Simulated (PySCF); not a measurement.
## Correlation energy of Lr⁸⁵⁺ (lawrencium, charge +85)

Starting occupation: [Ar]. Calculation: PySCF 2.14, in an even-tempered Gaussian basis (17 s from 13 bohr⁻², ratio 2.6; 15 p from 17 bohr⁻², ratio 2.6; 5 d from 17 bohr⁻², ratio 2.8; 3 f from 250 bohr⁻², ratio 2.8); X2C-1e with screened-nucleus spin-orbit coupling, Gaussian nucleus. Frozen: [Ne]; 8 electrons correlated; the 58 highest virtual spinors left out.

MP2 pair energies summed by pair of shells (mhartree):

```
       pair   energy  share (%)
3p3/2-3p3/2  -213.11       46.3
3p1/2-3p3/2  -146.33       31.8
3p1/2-3p1/2   -36.47        7.9
3p3/2-3s1/2   -30.26        6.6
3p1/2-3s1/2   -18.94        4.1
3s1/2-3s1/2   -15.12        3.3
```

Total MP2 correlation energy: -460.22 mhartree.

The virtual space was cut to 54 spinors, which keep -442.89 of the -460.22 mhartree of MP2 correlation.

| level | correlation energy (mhartree) |
| --- | --- |
| CCSD | -471.66 |
| (T) | -0.62 |
| CCSD(T) | -472.28 |

Diagnostics: T1 = 6.9e-05, largest double amplitude 0.023.

Cost of the coupled-cluster step: of the order of 18 core-seconds, for 8 occupied and 54 virtual spinors.

The coupled-cluster values are those of the cut space; adding the MP2 remainder, -17.33 mhartree, estimates the full space.

At this charge the one-electron X2C treatment keeps the bare 1/r₁₂, with no two-electron picture change or Breit term. The effect here is smaller than on the frozen 1s shell.
